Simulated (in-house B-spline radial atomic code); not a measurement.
Response and correlation of Lr99+

Closed shell [He] 2s2. Computed with an all-electron radial atomic-structure program (B-spline basis): Dirac-Hartree-Fock, relativistic RPA (time-dependent Dirac-Hartree-Fock) for the response and second-order many-body perturbation theory for correlation, no-pair Dirac-Coulomb Hamiltonian, finite nucleus.

Command:
```bash
python run_mb.py task.json out
```
Settings (nuclear radius in fm, box in bohr, cutoff in hartree):
```
basis_form          2
Z                   103
core_configuration  [He] 2s2
rms_radius          5.94651
mass_number         266
speed_of_light      137.036
box_radius          1.13
lmax                7
intervals           53
virtual_cutoff      265225.0
```

Cost of the run: 0.2 s on 1 thread of Arm Neoverse V1 (shared host).

| multipole (bohr³, bohr⁵, bohr⁷) | uncoupled | coupled RPA |
| --- | --- | --- |
| dipole | 2.6389e-05 | 4.4546e-05 |
| quadrupole | 8.3879e-09 | ? |
| octupole | 3.0842e-11 | 3.1057e-11 |

Problem. What is the coupled quadrupole polarisability?

Solution. 8.4728e-09 atomic units, +1 % against the uncoupled value.

Problem. Which subshells carry the dipole polarisability?

Solution. 2s1/2 100.0 %, 1s1/2 0.0 %.

Problem. What does the dipole shielding factor come to?

Solution. The dipole shielding factor is 0.036, against the exact N/Z = 4/103 = 0.039 of the non-relativistic theorem.

Dipole polarisability at imaginary frequency:

```csv
u (Eh),α(iu) (bohr³)
0,4.455e-05
20,1.753e-05
50,9.054e-06
100,6.93e-06
150,5.94e-06
200,5.115e-06
300,3.783e-06
400,2.853e-06
500,2.221e-06
700,1.471e-06
1000,9.235e-07
1500,5.269e-07
2000,3.468e-07
3000,1.881e-07
5000,8.445e-08
10000,2.631e-08
```

Problem. What dispersion coefficients follow for two such ions (the dispersion part alone)?

Solution. C6 = (3/π)∫α(iu)²du = 3.504e-08 hartree·bohr⁶ and C8 = 1.465e-10 hartree·bohr⁸.

Lowest J = 1 odd-parity excitations:

```
energy (eV)  oscillator strength  leading channel  weight
     339.96              0.00585     2s1/2 → p1/2     1.0
     7833.9                0.519     2s1/2 → p3/2     1.0
      25182                0.265     2s1/2 → p1/2     1.0
      27384                0.187     2s1/2 → p3/2     1.0
      33474               0.0578     2s1/2 → p1/2     1.0
      34384               0.0628     2s1/2 → p3/2     1.0
      37167               0.0225     2s1/2 → p1/2     1.0
      37625               0.0286     2s1/2 → p3/2     1.0
```

Second-order correlation energy by the highest angular momentum of the excited pair (hartree): s -0.03973, p -0.2727, d -0.01109, f -0.002882, g -0.001068, h -0.0004859, i -0.0002266, k -0.0001274.

Problem. What is the second-order correlation energy at the partial-wave limit?

Solution. The listed waves sum to -0.32828 hartree; extrapolating the increments as (l + 1/2)⁻⁴ gives -0.32854 hartree, -2.24 eV per electron.
